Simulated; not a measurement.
Consider the homolysis of the C–C bond: `O=C(O)[CH2][GeH3]` → `O=[C]O`• + `[CH2][GeH3]`•.

Computed with an electronic-structure code on PBE0-D4/def2-TZVP structures; ΔE is electronic, products minus reactants. CCSD(T)/CBS adds triple-zeta CCSD(T) − MP2 to the extrapolated MP2 energy (def2 sets, frozen cores). This one scheme is used for every species. Functionals use def2-TZVPP. B3LYP here is the variant with VWN-RPA as its local correlation; programs differ in this. Open shells (•) are unrestricted, without spin–orbit coupling. For Ge outer-core shells are correlated without core-valence functions, which leaves a few kJ/mol of doubt a bond. Scalar relativity is left out up to krypton. Each species was taken in one conformer, which may not be the lowest.

```tsv
level	ΔE (kJ/mol)	difference from CCSD(T)/CBS
PBE-D4	407.1	-15.1
r2SCAN-D4	390.2	-32.0
PBE0-D4	410.4	-11.8
B3LYP-D4	397.2	-25.0
ωB97X-V	418.9	-3.3
B2PLYP	398.5	-23.7
PBE	398.2	-24.0
r2SCAN	387.8	-34.4
PBE0	402.7	-19.5
B3LYP	383.0	-39.2
MP2/def2-TZVPP	434.0	11.8
SCS-MP2/def2-TZVPP	426.7	4.5
CCSD/def2-TZVPP	403.0	-19.2
HF/def2-QZVPP	301.2	-121.0
MP2/def2-QZVPP	440.1	17.9
MP2/CBS(def2)	444.9	22.7
CCSD(T)/CBS	422.2	0
```

Largest T1 diagnostic among the species: 0.022.

In def2-TZVPP, CCSD(T) changes the Hartree–Fock value by +109.4 kJ/mol (the triples alone add +8.3 kJ/mol) and MP2 changes it by +132.2 kJ/mol; breaking electron pairs costs correlation energy, which Hartree–Fock lacks. From PBE to PBE0 (25 % exact exchange), in def2-TZVPP and without D4, ΔE moves by +4.5 kJ/mol. The D4 term adds +14.1 kJ/mol with B3LYP and +7.7 kJ/mol with PBE0; it sums over pairs of atoms, weighted by their polarisabilities, and B3LYP, whose exchange is more repulsive, gets the larger term.

CCSD(T)/CBS has its own doubt, a few kJ/mol and more with outer-core shells, so smaller differences from it don't rank the levels.

Wall times of runs on species here (4 to 11 atoms): PBE-D4/def2-TZVPP single point (3 runs), 1.4 to 2.5 s each; r2SCAN-D4/def2-TZVPP single point (3 runs), 1.9 to 6 s each; MP2/def2-QZVPP single point (2 runs), 14 to 22 s each; CCSD(T)/def2-TZVPP single point (3 runs), 6.5 s to 3.7 min each. They ran on 2 to 4 threads of Arm Neoverse V2 (where recorded). Some hosts were shared, so the times are rough. The program was a development build.
